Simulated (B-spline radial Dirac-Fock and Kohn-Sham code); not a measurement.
## 3p3/2 emission of Md⁵⁺

System: mendelevium as Md⁵⁺ in the configuration [Rn] 5f10.

The computed values come from a B-spline atomic structure program: a relativistic independent-particle model: LDA orbitals of the hole state, radiative multipoles to third order, Auger rates from the Coulomb interaction with a continuum orbital, Dirac-Fock energies.

```csv
line,multipole,energy (eV),width (meV),share (%)
M3-M4,E1,671.1,0.195,0.0793
M3-M5,E1,943.8,5.29,2.15
M3-N1,E1,3532.8,39.5,16.0
M3-N2,E2,3736.6,0.150,0.0607
M3-N3,E2,4134.3,0.129,0.0523
M3-N4,E1,4453.2,17.8,7.23
M3-N5,E1,4523.4,130,52.8
M3-N6,E2,4944.9,0.395,0.160
M3-N7,E2,4963.9,2.36,0.956
M3-O1,E1,5088.6,10.6,4.32
M3-O3,E2,5277.5,0.0394,0.0160
M3-O4,E1,5406.1,4.37,1.77
M3-O5,E1,5421.6,32.8,13.3
M3-P1,E1,5506.8,2.35,0.953
M3-O7,E2,5566.1,0.176,0.0713
```

The listed lines hold 100.0 % of the radiative rate. The radiative width is 0.246 eV in the length form and 0.245 eV in the velocity form; the two differ because the transition energies are not eigenvalue differences of the potential that gave the orbitals.
